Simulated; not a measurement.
Values are calculated unless marked as measured or tabulated.
Kinetic energies: the exact non-interacting value of the Kohn-Sham orbitals and orbital-free approximations, as 100 (|E| - |E exact|)/|E exact|, negative where the magnitude is too small. Species: Mg2+ [Ne]; In47+ [He]; Mt4+ [Rn] 5f14 6d5; Br2+ [Ar] 3d10 4s2 4p3; Bh [Rn] 5f14 6d5 7s2. Level of theory: non-relativistic Kohn-Sham, exchange-only B88, spin-polarised, spherical densities, point nucleus (a radial shooting solver on a logarithmic mesh with Libxc functionals). Every spin shell is full or empty, so the densities are truly spherical. Functionals are evaluated on that one density, not self-consistently.

functional          Mg2+    In47+     Mt4+     Br2+       Bh
exact (hartree)  198.833  2370.23  38381.3  2571.38  36734.5
Thomas-Fermi       -7.93    -8.29    -4.17    -5.95    -4.19
von Weizsacker    -33.41    0.00   -68.11   -53.16   -67.91
TF + vW/5          +5.39   +11.71    +2.21    +3.42    +2.23
revAPBEK           +0.64    +3.04    +0.17    +0.31    +0.17
Perdew 92          -0.51    +2.84    -0.62    -0.73    -0.62
Pearson            -1.99    -2.27    -0.74    -1.10    -0.75
PG1               +28.19   +55.39   +11.02   +17.43   +11.10
DePristo-Kress     -0.02    +3.02    -0.20    -0.09    -0.19
Ernzerhof          +0.32    +6.78    -0.44    -0.39    -0.45

Time and hardware: 5 timed runs behind this took 0.09 to 0.51 s of wall time each (median 0.25 s), on one thread (processor not recorded).
